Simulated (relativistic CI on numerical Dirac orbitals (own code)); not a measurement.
**Electric-dipole lines of Fl²⁺**

Calculated at this level of theory: Dirac-Coulomb-Breit CI, orbitals from a KLI potential per configuration, model QED, valence Slater integrals scaled by 0.85, P86 correlation energy added to each configuration (own radial code, finite nucleus).

CI space (outside the closed core [Rn] 5f14): 6d10 7s2, 6d10 7s 7p, 6d10 7s 7d, 6d9 7s2 7p, 6d9 7s2 6f, 6d10 7s 8s, 6d10 7s 8p, 6d9 7s2 8s, 6d10 7s 6f, 6d10 7s 9s, 6d9 7s2 8p, 6d9 7s2 7d, 6d10 7s 8d, 6d10 7s 9p, 6d10 7p 7d, 6d10 7s 7f, 6d9 7s2 9s, 6d10 7s 5g, 6d10 7s 10s, 6d10 7s 9d, 6d10 7s 10p, 6d9 7s2 8d, 6d9 7s2 9p, 6d10 7s 10d, 6d9 7s2 7f, 6d9 7s2 5g, 6d9 7s2 10s, 6d10 7p2, 6d9 7p3, 6d9 6f 7p2, 6d10 7d2, 6d9 7p 7d2, 6d9 6f 7d2, 6d10 6f2, 6d9 6f2 7p, 6d9 6f3, 6d10 6f 7p. Double excitations out of closed p, d and f shells are left out; levels of such configurations are missing from the list, as are those of other unlisted configurations, and high levels can miss mixing partners. These lack a partner that the ground configuration has and come out too high: 6d9 7s2 8s, 6d9 7s2 8p, 6d9 7s2 7d, 6d9 7s2 9s, 6d9 7s2 8d.

```tsv
λ vac (Å)	Lower	Upper	A (s⁻¹)	gf	Branching (%)
362.68	6d10 7s2 1S_0 [1]	6d9 7s2 6f 1P°_1 [169]	2.90e+10	1.72e+00	92.5
363.20	6d10 7s2 1S_0 [1]	6d10 7p 7d 3D°_1 [167]	1.84e+10	1.09e+00	82.5
417.49	6d10 7s2 1S_0 [1]	6d9 7s2 6f 3D°_1 [79]	1.27e+10	9.98e-01	97.3
691.63	6d10 7s2 1S_0 [1]	6d9 7s2 7p 1P°_1 [13]	1.27e+10	2.73e+00	100.0
704.07	6d10 7s 7p 3P°_1 [3]	6d10 7p2 1D_2 [41]	4.28e+09	1.59e+00	58.0
742.47	6d10 7s 7p 1P°_1 [9]	6d10 7p2 3P_2 [142]	3.73e+09	1.54e+00	29.6
770.04	6d9 7s2 7p 3P°_2 [4]	6d9 7s2 7d 3F_3 [38]	1.78e+09	1.11e+00	37.5
775.73	6d9 7s2 7p 3P°_2 [4]	6d9 7s2 7d 3D_2 [34]	3.27e+09	1.48e+00	68.4
778.24	6d10 7s2 1S_0 [1]	6d10 7s 7p 1P°_1 [9]	3.00e+09	8.18e-01	100.0
780.84	6d9 7s2 7p 3F°_2 [6]	6d9 7s2 7d 3G_3 [82]	3.31e+09	2.12e+00	75.8
789.64	6d9 7s2 7p 3P°_2 [4]	6d9 7s2 7d 3S_1 [32]	4.45e+09	1.25e+00	85.1
791.62	6d9 7s2 7p 3F°_3 [5]	6d9 7s2 7d 3F_3 [38]	2.31e+09	1.52e+00	48.7
801.87	6d9 7s2 7p 3F°_3 [5]	6d9 7s2 7d 3G_4 [33]	4.51e+09	3.91e+00	90.9
804.61	6d10 7s 7p 3P°_0 [2]	6d10 7s 7d 3D_1 [22]	3.13e+09	9.10e-01	64.3
852.67	6d10 7s 7p 3P°_1 [3]	6d10 7s 7d 1D_2 [21]	1.85e+09	1.01e+00	76.2
1262.0	6d9 7s2 7p 3F°_4 [10]	6d9 7s2 7d 3F_4 [45]	8.27e+08	1.78e+00	29.7
1294.6	6d9 7s2 7p 3F°_4 [10]	6d9 7s2 7d 3G_5 [40]	2.96e+09	8.17e+00	100.0
1313.0	6d9 7s2 7p 3F°_3 [16]	6d9 7s2 7d 3G_4 [93]	2.63e+09	6.12e+00	97.2
1323.1	6d9 7s2 7p 1D°_2 [11]	6d9 7s2 7d 3D_3 [44]	1.49e+09	2.73e+00	52.8
1324.4	6d9 7s2 7p 1D°_2 [11]	6d9 7s2 7d 1D_2 [43]	1.55e+09	2.04e+00	53.0
1339.7	6d9 7s2 7p 3D°_2 [19]	6d9 7s2 7d 3F_3 [96]	1.89e+09	3.56e+00	72.5
1352.5	6d9 7s2 7p 3D°_3 [12]	6d9 7s2 7d 3F_4 [45]	1.91e+09	4.72e+00	68.6
1359.7	6d9 7s2 7p 3D°_3 [12]	6d9 7s2 7d 3D_3 [44]	1.14e+09	2.21e+00	40.4
1387.2	6d10 7s 7p 3P°_2 [7]	6d10 7s 7d 3D_3 [24]	1.69e+09	3.40e+00	60.9
1682.8	6d9 7s2 7p 3F°_4 [10]	6d9 7s2 8s 3D_3 [27]	8.59e+08	2.55e+00	33.5
1739.2	6d9 7s2 7p 3F°_3 [16]	6d9 7s2 8s 3D_2 [53]	1.04e+09	2.36e+00	40.1
2984.1	6d9 7s2 6f 3H°_6 [65]	6d9 7s2 5g 3I_7 [151]	6.98e+08	1.40e+01	97.9
3050.2	6d9 7s2 6f 1H°_5 [67]	6d9 7s2 5g 1I_6 [152]	7.00e+08	1.27e+01	97.1
3069.5	6d10 7s 6f 3F°_4 [35]	6d10 7s 5g 3G_5 [86]	7.06e+08	1.10e+01	98.2
3072.6	6d10 7s 6f 3F°_2 [37]	6d10 7s 5g 3G_3 [88]	4.49e+08	4.45e+00	32.0
3088.3	6d10 7s 8s 3S_1 [18]	6d10 7s 8p 3P°_2 [29]	4.01e+08	2.87e+00	86.2
3092.4	6d10 7s 6f 3F°_3 [36]	6d10 7s 5g 3G_4 [85]	4.58e+08	5.91e+00	54.0
3111.6	6d9 7s2 6f 3F°_4 [70]	6d9 7s2 5g 3G_5 [159]	4.96e+08	7.92e+00	68.5
3165.0	6d9 7s2 8s 3D_3 [27]	6d9 7s2 8p 3F°_4 [51]	3.20e+08	4.33e+00	67.7
3167.6	6d9 7s2 6f 3G°_5 [71]	6d9 7s2 5g 3H_6 [157]	6.38e+08	1.25e+01	87.8
3195.1	6d9 7s2 6f 3G°_4 [74]	6d9 7s2 5g 1H_5 [158]	6.08e+08	1.02e+01	83.5
3219.4	6d10 7s 6f 1F°_3 [42]	6d10 7s 5g 1G_4 [87]	5.17e+08	7.22e+00	70.7
3910.1	6d9 7s2 8p 3F°_4 [51]	6d9 7s2 8d 3G_5 [112]	3.16e+08	7.98e+00	23.2
3968.1	6d10 7s 8p 3P°_2 [29]	6d10 7s 8d 3D_3 [59]	3.09e+08	5.11e+00	23.7
4019.9	6d10 7s 7d 1D_2 [21]	6d10 7s 6f 1F°_3 [42]	2.07e+08	3.51e+00	85.8
4271.1	6d9 7s2 7d 3G_4 [33]	6d9 7s2 6f 1H°_5 [67]	2.18e+08	6.56e+00	96.1
4581.1	6d10 7s 7d 3D_2 [23]	6d10 7s 6f 3F°_3 [36]	1.33e+08	2.93e+00	73.4
4714.7	6d10 7s 7d 3D_3 [24]	6d10 7s 6f 3F°_4 [35]	1.44e+08	4.31e+00	90.7
4814.8	6d9 7s2 7d 3F_4 [45]	6d9 7s2 6f 3G°_5 [71]	1.43e+08	5.47e+00	77.1
4862.5	6d9 7s2 7d 3G_5 [40]	6d9 7s2 6f 3H°_6 [65]	1.64e+08	7.56e+00	100.0
```

Terms are leading LS components. Brackets give the number of a level in order of energy, since labels repeat. The list gives strong lines, with weight on those to low levels, without lines whose two gauges differ by over a factor of 2.5, among the lowest 171 of 2702 levels, so that lines to higher ones, which can be the strongest, are missing, and without lines across small gaps between configurations, and without 47 lines that miss the measured interval by over 3.5 %, start from a term whose rates miss tabulated ones by over 60 %, have gauges far apart or, lacking measured levels, span too small a gap for the errors found; lines with a level outside our table were not tested and can miss by more. Levels whose partners in the same complex of configurations lie outside the list can be far off, and so can their lines. Rates are taken at the computed energies, electric ones in the length gauge.

Correlation outside the listed configurations is missing or only estimated: errors of thousands of cm⁻¹ between configurations and terms are usual at this charge. Rates and lifetimes follow the computed energies and can be off by large factors. The fine structure of a lone outer electron comes out too small, for d and f at times inverted, and misplaced configurations move strength between like terms.

LS names give the leading component of a level, which can be under half, so a name can repeat, a term be missing and a line seem to break the LS rules.

Timing: the calculation behind this took 8.2 s (wall time) on one thread of Arm Neoverse V2. The host was shared, so the time is rough.
